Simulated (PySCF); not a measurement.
# `CC(=O)[C@H](C)C(N)=O`, C₅H₉NO₂

Geometry:
```tsv
atom	x (Å)	y (Å)	z (Å)
C1	-0.665	-1.856	-0.490
C2	-0.176	-0.954	0.602
O3	0.340	-1.370	1.615
C4	-0.273	0.541	0.360
C5	-1.276	0.999	-0.688
C6	1.161	0.960	-0.036
N7	2.034	0.850	0.986
O8	1.447	1.358	-1.138
H9	-0.155	-1.605	-1.418
H10	-1.733	-1.717	-0.644
H11	-0.467	-2.892	-0.228
H12	-0.483	1.017	1.323
H13	-1.289	2.086	-0.717
H14	-2.277	0.647	-0.450
H15	-0.990	0.650	-1.676
H16	3.013	0.996	0.796
H17	1.785	0.302	1.796
```

Method: GIAO HF/pcSseg-1 magnetisability, rotational g tensor and spin-rotation constants, non-relativistic, gas phase (PySCF 2.14.0). Geometry: GFN2-xTB.

Q: Give the nuclear spin-rotation constants along the inertial axes (H = +C I·J) beside the isotropic shieldings.

A: Rotational constants 2.6530, 1.8756, 1.3684 GHz. A star marks the isotopologue with that one atom substituted, in its own axes.
| atom | isotope | Caa (kHz) | Cbb (kHz) | Ccc (kHz) | mean (kHz) | σ (ppm) |
| --- | --- | --- | --- | --- | --- | --- |
| N7 | 14N | 0.243 | 0.088 | 0.100 | 0.144 | 164.9 |
| H9 | 1H | -0.183 | -0.181 | -0.043 | -0.136 | 29.9 |
| H10 | 1H | -0.236 | -0.043 | -0.118 | -0.133 | 29.9 |
| H11 | 1H | -0.087 | -0.145 | -0.113 | -0.115 | 29.9 |
| H12 | 1H | -0.275 | -0.218 | 0.046 | -0.149 | 29.3 |
| H13 | 1H | -0.083 | -0.159 | -0.117 | -0.120 | 30.7 |
| H14 | 1H | -0.082 | -0.160 | -0.130 | -0.124 | 31.1 |
| H15 | 1H | -0.312 | -0.124 | -0.007 | -0.148 | 30.0 |
| H16 | 1H | -0.079 | -0.136 | -0.105 | -0.106 | 27.6 |
| H17 | 1H | -0.074 | -0.068 | -0.115 | -0.086 | 25.9 |
| C1 | 13C* | 0.369 | 0.301 | 0.182 | 0.284 | 165.9 |
| C2 | 13C* | 1.192 | 0.913 | 0.505 | 0.870 | -25.8 |
| O3 | 17O* | -1.264 | -1.785 | -0.446 | -1.165 | -318.9 |
| C4 | 13C* | 0.455 | 0.371 | 0.234 | 0.353 | 142.9 |
| C5 | 13C* | 0.308 | 0.245 | 0.167 | 0.240 | 180.3 |
| C6 | 13C* | 1.000 | 0.853 | 0.387 | 0.747 | 15.6 |
| O8 | 17O* | -0.933 | -1.063 | -0.299 | -0.765 | -67.3 |

For the geometry as given, no vibrational averaging.

Q: How do the rotational constants and the g tensor change when H9, H10, H11, H12, H13, H14, H15, H16, H17 are replaced by deuterium?

A: Constants 2.2269, 1.6612, 1.2091 GHz; g -0.0186, -0.0221, -0.0097, against -0.0201, -0.0264, -0.0109 before.

Timing: the PySCF run behind this (17 atoms in its input) took 26 s on one thread of Arm Neoverse N1, with a peak memory of 0.76 GiB. The host was shared with other jobs, which can slow a run.
